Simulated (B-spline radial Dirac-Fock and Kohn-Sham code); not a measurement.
Calculated with a radial finite-basis atomic code, using Dirac-Fock ΔSCF + Breit + QED. Free atoms and ions in their tabulated ground configurations, energies from the vacuum level.

Q: Order these levels by binding energy, lowest first.
A. Ni⁺ 2p1/2
B. Rn⁶⁺ 4p1/2
C. Pu⁷⁺ 4d3/2
D. Fm⁵⁺ 4d5/2
E. Cs 3d5/2
F. Hf²⁺ 4s

A: F (565.2 eV), E (732.1 eV), A (887.6 eV), C (957.0 eV), B (1035.3 eV), D (1083.4 eV).
